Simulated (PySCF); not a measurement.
Choosing a molecule for a target property.

All species are isolated and taken at one optimised geometry, non-relativistic unless stated. Electronic properties by PySCF.

Dipoles, sizes and rotational constants follow the conformer. The torsions of the flexible species, by atom-mapped SMILES:
- `[CH2:1]=[C:2]1[SiH2:3][C@H:4]1[O:5][C:6]([F:7])([F:8])[F:9]`: Si3–C4–O5–C6 -76°, C4–O5–C6–F7 -177°
- `[F:1][CH2:2][C@H:3]1[CH:4]=[C:5]1[SiH2:6][CH2:7][Cl:8]`: F1–C2–C3–C4 -143°, C4–C5–Si6–C7 113°, C5–Si6–C7–Cl8 -66°
- `[N:1]#[C:2]/[C:3]([SiH3:4])=[C:5](/[CH2:6][F:7])[SiH2:8][F:9]`: C3–C5–C6–F7 0°, C3–C5–Si8–F9 180°

The conformers of `[SiH3]O[C@H]1CO[SiH2]S1` aren't listed.

Problem. Wanted: HOMO–LUMO gap above 9 eV (CAM-B3LYP/def2-SVPD) and lowest triplet excitation (Tamm–Dancoff) below 4.5 eV (TDA CAM-B3LYP/def2-SVPD), at GFN2-xTB geometries. Which candidate meets both?
A. `FC[C@H]1C=C1[SiH2]CCl`
B. `[SiH3]O[C@H]1CO[SiH2]S1`
C. `FC(F)(O[C@H]1C(=C)[SiH2]1)F`
D. `N#C/C([SiH3])=C(/CF)[SiH2]F`

Solution. A. Computed values:
```
                    species  HOMO–LUMO gap  lowest triplet excitation (Tamm–Dancoff)
N#C/C([SiH3])=C(/CF)[SiH2]F        8.36 eV                                   3.40 eV
FC(F)(O[C@H]1C(=C)[SiH2]1)F        8.80 eV                                   3.95 eV
    [SiH3]O[C@H]1CO[SiH2]S1        8.95 eV                                   5.04 eV
      FC[C@H]1C=C1[SiH2]CCl        9.07 eV                                   3.81 eV
```

Time and hardware: 4 timed runs behind this (TDDFT CAM-B3LYP/def2-SVPD; inputs of 14 to 16 atoms) took 65 s to 2.5 min of wall time each, on one thread of Arm Neoverse N1 or Arm Neoverse V1. The hosts were shared, so the times are rough.
